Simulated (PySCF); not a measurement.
Static response to an electric field

C₃H₁₀BN.
Structure used (PBE0-D3(BJ)/def2-SVP), in Å, numbered top down from 1:
```
atom  x, y, z in Å
B1    -2.0677   -0.1745    0.1054
N2    -0.6907    0.6326   -0.2289
C3     0.4752   -0.2017   -0.4690
C4     1.2860   -0.6486    0.6933
C5     1.8551    0.3471   -0.2822
H6    -2.9167    0.6978    0.2537
H7    -2.2757   -0.8849   -0.8720
H8    -1.8474   -0.8115    1.1273
H9    -0.8630    1.2194   -1.0480
H10   -0.5071    1.2779    0.5416
H11    0.2850   -0.9130   -1.2764
H12    1.6616   -1.6742    0.6912
H13    0.9864   -0.2884    1.6818
H14    2.6360    0.0246   -0.9755
H15    1.9561    1.3854    0.0498
```

Level: CAM-B3LYP/def2-SVPD (PySCF), static field, nuclei fixed, core orbitals frozen in the response. The polarisability tensor in these axes (au):

```
x   70.45 -0.65  0.09
y   -0.65 58.67 -1.52
z    0.09 -1.52 58.28
```

Problem. Diagonalise the tensor; give its mean and Δα, where Δα² is half the sum of the squared differences of the eigenvalues.

Solution. Principal values 56.93, 59.98 and 70.49 au; mean 62.47 au = 9.26 Å³ = 10.30 × 10⁻⁴⁰ C²·m²/J; Δα = 12.32 au (20 % of the mean).

Problem. What is the dipole moment, and where does it point?

Solution. (4.90, 2.29, -0.95) D, 5.49 D in size, pointing from the negative to the positive side. Measured along this direction, the outermost atoms are H6 and H7 at the negative end and H14 at the positive end.

Problem. Find the Langevin capture rate constant for NH4+ (18.034 u) meeting this molecule (71.091 u), k = 2.342 × 10⁻⁹ cm³/s × √(α in Å³ / reduced mass in u).

Solution. The reduced mass is 14.39 u, so k = 1.88 × 10⁻⁹ cm³/s. The formula leaves out the permanent dipole, which adds to the capture rate.

Problem. Estimate the molar refractivity from the static electronic polarisability.

Solution. Lorentz–Lorenz: R = (4π/3)N_A α = 2.5225 cm³/(mol·Å³) × 9.26 Å³ = 23.4 cm³/mol, in the limit of long wavelengths.

Problem. Traceless (Buckingham) quadrupole moment about the centre of nuclear charge: eigenvalues?

Solution. -16.05, 6.20, 9.85 D·Å. The values depend on the origin, since the dipole doesn't vanish. The electronic extent ⟨r²⟩ about the same centre is 514 bohr², a root-mean-square distance of 1.90 Å for the 40 electrons.

Isolated species at its PBE0-D3(BJ)/def2-SVP geometry (one conformer only).

These values come from a run that also computed excited states and ΔSCF ions. Time: 3.5 min wall (with the writing of density and orbital grids); peak memory 0.96 GiB. Hardware: Arm Neoverse N1, one thread, on a shared host.
